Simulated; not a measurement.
Results of a calculation; reference values are marked as such.
Tm II, configuration [Xe] 4f13 6s1 (the NIST ground configuration).

Level of theory: Dirac Kohn-Sham, BLYP, spin-unpolarised, spherical densities, point nucleus; open shells fill j = l - 1/2 first (a radial shooting solver on a logarithmic mesh with Libxc functionals).

Energy parts (hartree):
part                       energy
total                 -13582.8303
kinetic                15044.2406
electron-nucleus      -33655.0578
Hartree                 5315.6198
exchange-correlation    -287.6328

Orbitals (lengths in bohr, moments of r in powers of bohr):
\begin{tabular}{lrrrr}
orbital & occ. & eigenvalue (hartree) & <1/r> & small-component weight \\ \hline
1s1/2 & 2 & -2176.749 & 79.12 & 6.69e-02 \\
2s1/2 & 2 & -367.2306 & 19.06 & 1.50e-02 \\
2p1/2 & 2 & -350.0269 & 19.03 & 1.50e-02 \\
2p3/2 & 4 & -313.9905 & 16.42 & 1.38e-02 \\
3s1/2 & 2 & -82.70410 & 6.980 & 4.84e-03 \\
3p1/2 & 2 & -75.13876 & 6.896 & 4.78e-03 \\
3p3/2 & 4 & -67.53011 & 6.227 & 4.42e-03 \\
3d3/2 & 4 & -54.62994 & 6.114 & 4.31e-03 \\
3d5/2 & 6 & -52.96708 & 5.952 & 4.20e-03 \\
4s1/2 & 2 & -16.47502 & 2.921 & 1.56e-03 \\
4p1/2 & 2 & -13.43429 & 2.811 & 1.48e-03 \\
4p3/2 & 4 & -11.71560 & 2.579 & 1.34e-03 \\
4d3/2 & 4 & -6.71584 & 2.356 & 1.16e-03 \\
4d5/2 & 6 & -6.40329 & 2.299 & 1.12e-03 \\
5s1/2 & 2 & -2.19846 & 1.085 & 3.12e-04 \\
5p1/2 & 2 & -1.37909 & 0.9481 & 2.42e-04 \\
5p3/2 & 4 & -1.16871 & 0.8645 & 2.07e-04 \\
4f5/2 & 6 & -0.37535 & 1.705 & 6.73e-04 \\
6s1/2 & 1 & -0.33908 & 0.3522 & 3.71e-05 \\
4f7/2 & 7 & -0.33139 & 1.671 & 6.53e-04 \\
5d3/2 & 0 & -0.24714 & 0.4777 & 6.19e-05 \\
5d5/2 & 0 & -0.23696 & 0.4599 & 5.72e-05 \\
6p1/2 & 0 & -0.21440 & 0.2775 & 2.34e-05 \\
6p3/2 & 0 & -0.19781 & 0.2603 & 2.12e-05 \\
\end{tabular}

The highest occupied level is 4f7/2 at -9.018 eV. Summed over all electrons, <r^2> = 51.71 bohr^2, which gives a Langevin (diamagnetic) susceptibility term of -41 x 10^-6 cm^3/mol. The density falls to 0.001 e/bohr^3 at r = 4.35 bohr. For comparison, the ionisation energy in NIST's Atomic Spectra Database is 12.07 eV (semi-empirical). In exact Kohn-Sham theory the highest level is minus the ionisation energy, but local and semilocal functionals leave it too shallow, through self-interaction and a potential that decays too fast; potentials with the right tail come closer.

Beside tabulated values, note that spin-unpolarised runs miss the spin-polarisation part of the exchange energy of open shells.

Timing: the calculation behind this took 0.13 s of wall time on one thread (processor not recorded).
